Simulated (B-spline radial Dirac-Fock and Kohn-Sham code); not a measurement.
**Core and valence levels of Th⁶⁶⁺**

System: the Th⁶⁶⁺ ion in the configuration [Ar] 3d6; nuclear rms radius 5.7848 fm (A = 232).

Input file task.json (cfg lists n, l and occupation; rrms is the nuclear radius in fm):

```json
{"items": [{
  "Z": 90,
  "q": 66,
  "cfg": [[1, 0, 2], [2, 0, 2], [2, 1, 6], [3, 0, 2], [3, 1, 6], [3, 2, 6]],
  "A": 232,
  "rrms": 5.7848,
  "do": ["binding"]
}]}
```

Launch: `python xray_run.py task.json out`

These are calculated numbers from an atomic code on a B-spline grid; the model is ΔSCF Dirac-Fock with Breit, self-energy and vacuum polarisation, finite nucleus, configuration average. Electron correlation is not included. Energies are counted from the vacuum level.

All terms are in eV, carry their sign (relaxation lowers the binding energy) and add up to the binding energy; ⟨r⟩ is the mean radius of the orbital in the initial state.

| subshell | −ε (Koopmans) | relaxation | Gaunt | retardation | QED | binding energy | ⟨r⟩ (bohr) |
| --- | --- | --- | --- | --- | --- | --- | --- |
| 1s | 115213.7 | -50.28 | -490.72 | 46.83 | -237.24 | 114482.3 | 0.014 |
| 2s | 25282.9 | -15.62 | -60.02 | 4.54 | -39.24 | 25172.5 | 0.058 |
| 2p1/2 | 24536.8 | -19.83 | -99.17 | 9.06 | -2.92 | 24424.0 | 0.047 |
| 2p3/2 | 21065.2 | -15.67 | -63.34 | 14.56 | -5.23 | 20995.5 | 0.057 |
| 3s | 9465.5 | -2.28 | -14.19 | 1.29 | -10.06 | 9440.2 | 0.147 |
| 3p1/2 | 9146.6 | -2.88 | -22.95 | 2.08 | -1.18 | 9121.6 | 0.138 |
| 3p3/2 | 8274.0 | -2.13 | -14.79 | 3.69 | -1.66 | 8259.1 | 0.153 |
| 3d | 7731.0 | -2.98 | -8.87 | 1.43 | 0.20 | 7720.8 | 0.136 |

For the deepest level, K (1s), the Breit terms make up -0.388 % of the binding energy, QED -0.207 % and orbital relaxation -0.044 %.

Spin-orbit splittings: 2p 3428.4 eV, 3p 862.6 eV.

Going to the tabulated ground configuration of the next ion removes an electron from M4,5 (3d), computed at 7720.8 eV. NIST lists 7650 ± 40 eV as the ionisation energy of this species (theoretical), -70.78 eV from the computed value. Where a p, d or f shell is open in either ion the computed value averages over both j values and all terms, while the table refers to the lowest levels; that difference holds spin-orbit splitting (largest in heavy or highly charged ions), term energies where several electrons share open shells, and correlation, and it can reach 10 % or more.
